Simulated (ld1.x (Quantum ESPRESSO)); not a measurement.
Cutoff test, I, ultrasoft

ld1.x (Quantum ESPRESSO) 7.5 input, shortened:

```
&input
   title='I', zed=53., rel=1, dft='PBE', iswitch=3,
   config='[Kr] 4d10 5s2 5p5'
 /
 &inputp
   pseudotype=3, tm=.true., lloc=-2, rcloc=1.45,
   nlcc=.true., new_core_ps=.true.
 /
6
5S  1  0   2.00   0.00  1.40  1.85  0.0
5S  1  0   0.00  -0.75  1.40  1.85  0.0
5P  2  1   5.00   0.00  1.60  1.90  0.0
5P  2  1   0.00   0.05  1.60  1.90  0.0
4D  3  2  10.00   0.00  1.10  1.25  0.0
4D  3  2   0.00  -2.65  1.10  1.25  0.0
 &test
   configts(1)='4d10 5s2 5p5'
 /
```

The pseudo-atom Hamiltonian at the reference potential is diagonalised in spherical Bessel functions j_l(qr) that vanish at 20 bohr, with q² up to the cutoff. All-electron valence levels (Ry): 5s -1.2794, 5p -0.5208, 4d -3.6955.

Problem. How do the lowest levels (Ry) of each channel move with the cutoff, and are there ghosts?

Solution.

| cutoff (Ry) | s #1 | s #2 | p #1 | d #1 | f #1 | f #2 | Σ f·Δε (mRy) |
| --- | --- | --- | --- | --- | --- | --- | --- |
| 8 | -1.2714 | -0.0363 | -0.5183 | -0.1627 | 0.1154 | 0.2413 | 35356.5 |
| 21 | -1.2791 | -0.0373 | -0.5206 | -1.7930 | 0.1154 | 0.2412 | 19026.3 |
| 40 | -1.2794 | -0.0373 | -0.5208 | -3.4368 | 0.1154 | 0.2412 | 2586.9 |
| 70 | -1.2794 | -0.0373 | -0.5208 | -3.6935 | 0.1154 | 0.2412 | 19.9 |
| 110 | -1.2794 | -0.0373 | -0.5208 | -3.6951 | 0.1154 | 0.2412 | 3.6 |
| 200 | -1.2794 | -0.0373 | -0.5208 | -3.6955 | 0.1154 | 0.2412 | 0.4 |
| 400 | -1.2794 | -0.0373 | -0.5208 | -3.6955 | 0.1154 | 0.2412 | 0.0 |

Result: no extra level below or beside the all-electron valence levels (s, p, d, f tested); 10 mRy is reached at 100 Ry and 1 mRy at 160 Ry.

Its largest configuration-test error is -369 meV.

Time and hardware: the calculation behind this took 1.4 s (wall time) on one thread (processor not recorded).
